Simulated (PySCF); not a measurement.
**Heavy-atom effects in AuCl3(PMe2H) (C[PH](C)->[Au]([Cl])([Cl])[Cl], C₂H₇AuCl₃P)**

Geometry (Å), atoms numbered from 1 in this order:
```xyz
14

Au    0.6064    1.9304    0.0449
Cl    2.8938    1.6959    0.2231
Cl    0.7247    4.2407    0.0626
Cl   -1.7186    1.9094   -0.1244
P     0.4090   -0.3690    0.0214
C    -0.5266   -0.9837    1.4428
C    -0.3670   -0.9759   -1.4967
H     1.6790   -0.9831    0.0892
H    -0.0185   -0.6730    2.3665
H    -0.6087   -2.0797    1.4123
H    -1.5205   -0.5152    1.4066
H    -1.3587   -0.5067   -1.5658
H     0.2379   -0.6618   -2.3589
H    -0.4519   -2.0721   -1.4805
```

Level of theory for the GIAO shieldings: PBE0/pcSseg-1 (x2c-TZVPall-2c with s functions decontracted on Au, pcSseg-1 with s functions decontracted on Cl, pcSseg-1 with s functions decontracted on P), isolated molecule, finite nuclei, structure from PBE0-D3(BJ)/def2-SVP (PySCF 2.14 with density-fitted X2C routines).

Equivalent atoms are averaged.

Isotropic shieldings, SFX2C-1e:
```
                 atoms  σ (ppm)
                   Au1     5044
               Cl2/Cl4    786.5
                   Cl3    687.5
                    P5    336.0
                 C6/C7    173.7
                    H8    25.82
H9/H10/H11/H12/H13/H14    29.41
```

Task: What does spin–orbit coupling add to each value?

Result: 
```csv
atoms,place against the nearest atom past Zn,spin change,"σ, full (ppm)"
Au1,itself,+4603,9647
Cl2/Cl4,bonded,+4.0,790.5
Cl3,bonded,+10.2,697.7
P5,bonded,+5.0,341.0
C6/C7,2 bonds away,+2.3,176.0
H8,2 bonds away,+0.81,26.63
H9/H10/H11/H12/H13/H14,3 bonds away,-0.06,29.35
```

Spin change: spin–orbit X2C less spin-free X2C; at a heavy nucleus it also holds the spin-dependent field terms, which shield all compounds of the element alike (a few ppm at F already). Among H and C the largest spin change is at C6/C7 (2 bonds away): shielded by 2.3 ppm, so its chemical shift falls against a spin-free estimate.

Task: How much does spin–orbit coupling lower the total energy, and what happens to the HOMO–LUMO gap?

Result: With screened-nuclear spin–orbit coupling the energy falls by 512.5 eV, nearly all of it in the cores of the heavy atoms; the gap goes from 4.00 to 4.02 eV.

Cost: of two timed runs behind this (inputs of 14 atoms), the shorter needed 6.7 min of wall time and the longer 30 min, on one thread of Arm Neoverse N1. The hosts were shared with other jobs, which can slow a run.
